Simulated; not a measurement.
Results of a calculation; reference values are marked as such.
Isoelectronic series with 2 electrons, each ion in its NIST ground configuration. Code: a radial shooting solver on a logarithmic mesh with Libxc functionals. Model: scalar-relativistic Kohn-Sham, PBE, spin-unpolarised, spherical densities, finite nucleus; Fermi nuclear charge, rms radius of each element as measured or else 0.836 A^(1/3) + 0.57 fm. Total energies (hartree) and orbital eigenvalues (eV) (* marks an orbital that is empty in some or all of the ions):

ion     configuration  E (hartree)        2s*         1s
U90+             [He]   -9637.3406  -33078.07  -129459.0
Pu92+            [He]  -10138.1931  -34880.34  -136216.4
Cm94+            [He]  -10659.5325  -36763.67  -143250.2
Cf96+            [He]  -11201.3541  -38730.19  -150560.3
Fm98+            [He]  -11765.1692  -40786.11  -158167.0
No100+           [He]  -12352.5544  -42938.18  -166091.4
Rf102+           [He]  -12964.2991  -45191.26  -174344.0
Sg104+           [He]  -13602.7603  -47554.90  -182956.5
Hs106+           [He]  -14269.5078  -50036.87  -191949.7
Ds108+           [He]  -14964.7035  -52641.04  -201325.9

Time and hardware: 10 timed runs behind this took 0.04 s of wall time each, on one thread (processor not recorded).
